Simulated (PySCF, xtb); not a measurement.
CH7FOSi2, SMILES O[Si@H](C[SiH3])F.

GFN2-xTB (xtb) at its own geometry gives an orbital gap of 5.97 eV and a dipole moment of 1.12 D.

Geometry optimised at PBE-D3(BJ)/def2-SVP. The structure was generated by enumeration; whether it is a known compound was not checked. The values are those of a single conformer.

Problem. What does PBE0/def2-TZVP in PySCF give? (Estimate from the structure and the level; the computed values follow.)

Solution. gap 9.23 eV (levels -8.80 and 0.43 eV), dipole 0.90 D.
